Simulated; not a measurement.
All-electron atom: the protactinium ion Pa3+ in [Rn] 5f2. Method: scalar-relativistic Kohn-Sham, BLYP, spin-polarised, spherical densities, point nucleus; open shells are filled with parallel spins first (spin-orbit coupling, left out, can overturn this in heavy ions); computed with a radial shooting solver on a logarithmic mesh with Libxc functionals.

Unscreened Slater integrals over Kohn-Sham orbitals (eV). They are taken over the spin-up orbitals.

| integral | value |
|---|---|
| F0(5f,5f) | 16.704 |
| F2(5f,5f) | 8.2142 |
| F4(5f,5f) | 5.3051 |
| F6(5f,5f) | 3.8704 |
| F0(5f,6p) | 14.547 |
| F2(5f,6p) | 6.8688 |
| G2(5f,6p) | 5.0956 |
| G4(5f,6p) | 3.6845 |
| F0(5f,6s) | 16.387 |
| G3(5f,6s) | 5.6159 |
| F0(5f,5d) | 20.154 |
| F2(5f,5d) | 9.1100 |
| F4(5f,5d) | 5.7296 |
| G1(5f,5d) | 10.441 |
| G3(5f,5d) | 6.4085 |
| G5(5f,5d) | 4.5553 |
| F0(6p,6p) | 13.428 |
| F2(6p,6p) | 7.3709 |
| F0(6p,6s) | 14.595 |
| G1(6p,6s) | 9.1587 |
| F0(6p,5d) | 16.333 |
| F2(6p,5d) | 5.5098 |
| G1(6p,5d) | 1.6785 |
| G3(6p,5d) | 1.5922 |
| F0(6s,6s) | 16.306 |
| F0(6s,5d) | 19.160 |
| G2(6s,5d) | 3.4102 |
| F0(5d,5d) | 26.953 |
| F2(5d,5d) | 14.295 |
| F4(5d,5d) | 9.7248 |

Derived for the open shells (J is the average intra-shell exchange parameter used in DFT+U). 5f: F4/F2 = 0.646, F6/F2 = 0.471, J = (286 F2 + 195 F4 + 250 F6)/6435 = 0.6762 eV.

Cost: the run behind this took 0.5 s (wall time) on one thread (processor not recorded).
